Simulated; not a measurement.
Species: Es9+. Configuration: [Rn] 5f4 (the NIST ground configuration).

Method: Dirac Kohn-Sham, PBE, spin-unpolarised, spherical densities, point nucleus; open shells are shared between the two j in proportion to 2j + 1; computed with a radial shooting solver on a logarithmic mesh with Libxc functionals.

Energy parts (eV):
| part | energy |
|---|---|
| total | -924807.80 |
| kinetic | 1190617.04 |
| electron-nucleus | -2427345.20 |
| Hartree | 326725.73 |
| exchange-correlation | -14805.37 |

Orbitals (lengths in bohr, moments of r in powers of bohr; <r^-3> diverges for s and p1/2; r(max) is where P^2 peaks):
orbital,occ.,eigenvalue (eV),<r^-3>,<r>,<r^4>,r(max)
1s1/2,2,-139129.0,-,0.01216,1.303e-07,0.007033
2s1/2,2,-26862.60,-,0.05021,0.00001700,0.04315
2p1/2,2,-25951.07,-,0.04023,9.515e-06,0.03012
2p3/2,4,-20394.09,46270,0.05149,0.00002061,0.04002
3s1/2,2,-7055.359,-,0.1313,0.0006044,0.1224
3p1/2,2,-6644.193,-,0.1229,0.0005064,0.1129
3p3/2,4,-5338.951,11860,0.1430,0.0008868,0.1323
3d3/2,4,-4713.600,2126,0.1227,0.0005503,0.1012
3d5/2,6,-4461.430,1562,0.1285,0.0006423,0.1062
4s1/2,2,-1988.924,-,0.2834,0.01181,0.2715
4p1/2,2,-1800.393,-,0.2807,0.01182,0.2670
4p3/2,4,-1447.255,3264,0.3191,0.01943,0.3038
4d3/2,4,-1155.501,558.3,0.3130,0.01950,0.2905
4d5/2,6,-1092.554,397.9,0.3241,0.02223,0.3007
4f5/2,6,-708.5143,102.8,0.3071,0.02086,0.2513
4f7/2,8,-691.1119,95.22,0.3124,0.02219,0.2557
5s1/2,2,-575.2324,-,0.5749,0.1898,0.5527
5p1/2,2,-497.8476,-,0.5921,0.2186,0.5645
5p3/2,4,-405.4266,855.4,0.6690,0.3545,0.6365
5d3/2,4,-292.3695,128.2,0.7239,0.5140,0.6719
5d5/2,6,-278.1491,90.42,0.7481,0.5854,0.6937
6s1/2,2,-192.6707,-,1.161,3.060,1.108
6p1/2,2,-165.6619,-,1.240,4.033,1.174
5f5/2,1.71429,-149.5117,15.96,0.9135,1.493,0.7905
5f7/2,2.28571,-146.8909,14.67,0.9280,1.588,0.8029
6p3/2,4,-143.8883,202.3,1.392,6.337,1.323

The highest occupied level is 6p3/2 at -143.89 eV. The density falls to 0.001 e/bohr^3 at r = 2.74 bohr. Summed over all electrons, <r^2> = 32.57 bohr^2, which gives a Langevin (diamagnetic) susceptibility term of -25.8 x 10^-6 cm^3/mol. For comparison, the ionisation energy in NIST's Atomic Spectra Database is 157 eV (theoretical). In exact Kohn-Sham theory the highest level is minus the ionisation energy, but local and semilocal functionals leave it too shallow, through self-interaction and a potential that decays too fast; potentials with the right tail come closer.

Beside tabulated values, note that spin-unpolarised runs miss the spin-polarisation part of the exchange energy of open shells.

Timing: the run behind this took 0.2 s (wall time) on one thread (processor not recorded).
